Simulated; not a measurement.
The mendelevium ion Md1.625+, configuration [Ar] 3d10 4s2 4p(1/2: 2, 3/2: 3.375) 4d10 4f14 5s2 5p6 5d10 5f13 6s2 6p6 7s1 (fractional occupations, a model configuration).

All-electron calculation, Dirac Kohn-Sham, PBEsol, spin-unpolarised, spherical densities, point nucleus; open shells fill j = l - 1/2 first. Program: a radial shooting solver on a logarithmic mesh with Libxc functionals.

Energy parts (eV):
total: -974643.40
kinetic: 1274411.00
electron-nucleus: -2589922.31
Hartree: 356178.82
exchange-correlation: -15310.90

Orbitals (lengths in bohr, moments of r in powers of bohr; <r^-3> diverges for s and p1/2):
| orbital | occ. | eigenvalue (eV) | <r^2> | <1/r> | <r^-3> |
|---|---|---|---|---|---|
| 1s1/2 | 2 | -146240.3 | 0.0001978 | 148.1 | - |
| 2s1/2 | 2 | -28360.38 | 0.002868 | 38.26 | - |
| 2p1/2 | 2 | -27410.56 | 0.001933 | 38.05 | - |
| 2p3/2 | 4 | -21242.33 | 0.003089 | 25.41 | 49870 |
| 3s1/2 | 2 | -7385.738 | 0.01867 | 13.71 | - |
| 3p1/2 | 2 | -6957.586 | 0.01662 | 13.57 | - |
| 3p3/2 | 4 | -5501.207 | 0.02264 | 10.21 | 12900 |
| 3d3/2 | 4 | -4856.351 | 0.01678 | 10.11 | 2319 |
| 3d5/2 | 6 | -4579.243 | 0.01835 | 9.510 | 1679 |
| 4s1/2 | 2 | -1998.545 | 0.08486 | 5.877 | - |
| 4p1/2 | 2 | -1801.221 | 0.08369 | 5.752 | - |
| 4p3/2 | 3.375 | -1402.652 | 0.1091 | 4.602 | 3598 |
| 4d3/2 | 4 | -1099.584 | 0.1057 | 4.432 | 620.1 |
| 4d5/2 | 6 | -1029.244 | 0.1133 | 4.220 | 435.5 |
| 4f5/2 | 6 | -629.9491 | 0.1016 | 3.986 | 113.7 |
| 4f7/2 | 8 | -610.2349 | 0.1050 | 3.907 | 105.0 |
| 5s1/2 | 2 | -473.8496 | 0.3427 | 2.683 | - |
| 5p1/2 | 2 | -391.9048 | 0.3644 | 2.566 | - |
| 5p3/2 | 4 | -286.4830 | 0.4760 | 2.120 | 944.4 |
| 5d3/2 | 4 | -168.5190 | 0.5701 | 1.903 | 140.6 |
| 5d5/2 | 6 | -152.9328 | 0.6157 | 1.816 | 96.56 |
| 6s1/2 | 2 | -77.3059 | 1.659 | 1.112 | - |
| 6p1/2 | 2 | -52.7564 | 2.062 | 0.9868 | - |
| 6p3/2 | 4 | -36.4576 | 2.989 | 0.7923 | 133.8 |
| 5f5/2 | 6 | -22.9375 | 1.270 | 1.310 | 14.08 |
| 5f7/2 | 7 | -20.6228 | 1.369 | 1.268 | 12.52 |
| 7s1/2 | 1 | -14.6112 | 11.26 | 0.3965 | - |

The highest occupied level is 7s1/2 at -14.611 eV. The density falls to 0.001 e/bohr^3 at r = 4.16 bohr.

The calculation behind this needed 0.24 s on one thread (processor not recorded).
